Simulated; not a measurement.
Polarisabilities and homonuclear dispersion coefficients (atomic units). Level of theory: scalar-relativistic Kohn-Sham, LB94 model potential, spin-polarised, spherical densities, finite nucleus; open shells are filled with parallel spins first (spin-orbit coupling, left out, can overturn this in heavy ions); Fermi nuclear charge, rms radius of each element as measured or else 0.836 A^(1/3) + 0.57 fm (a radial shooting solver on a logarithmic mesh with Libxc functionals). Response by self-consistent Sternheimer equations with the Hartree and adiabatic LDA kernel, the relativistic mass of each level held fixed and spin-orbit coupling left out. For heavy and open-shell atoms this level of theory can miss by tens of per cent. "Uncoupled" leaves out the induced potential. Quadrupole and octupole values are given only where no p, d or f shell is open.

Sc2+: configuration [Ar] 3d1; alpha1 (bohr^3) 4.275; alpha1, uncoupled 5.828; C6 13.25
Te2+: configuration [Kr] 4d10 5s2 5p2; alpha1 (bohr^3) 13.96; alpha1, uncoupled 23.34; C6 91.75
Pr: configuration [Xe] 4f3 6s2; alpha1 (bohr^3) 157.3; alpha1, uncoupled 293.6; C6 2429; recommended alpha1 216 +/- 20
Li2+: configuration 1s1; alpha1 (bohr^3) 0.05888; alpha1, uncoupled 0.05869; alpha2 (bohr^5) 0.02301; alpha3 (bohr^7) 0.02294; C6 0.009683; C8 0.02165
Ga: configuration [Ar] 3d10 4s2 4p1; alpha1 (bohr^3) 42.20; alpha1, uncoupled 58.93; C6 313.6; recommended alpha1 50 +/- 3
Ne: configuration [Ne]; alpha1 (bohr^3) 2.594; alpha1, uncoupled 2.986; alpha2 (bohr^5) 7.248; alpha3 (bohr^7) 40.87; C6 6.110; C8 85.23; recommended alpha1 2.6611 +/- 3e-05
Mo: configuration [Kr] 4d5 5s1; alpha1 (bohr^3) 58.19; alpha1, uncoupled 99.62; C6 565.1; recommended alpha1 87 +/- 6

Recommended values: Schwerdtfeger and Nagle, table of static dipole polarisabilities (2023 update), measured or computed.

Timing: 7 timed runs behind this took 0.08 to 2.5 s of wall time each (median 1.3 s), on one thread (processor not recorded).
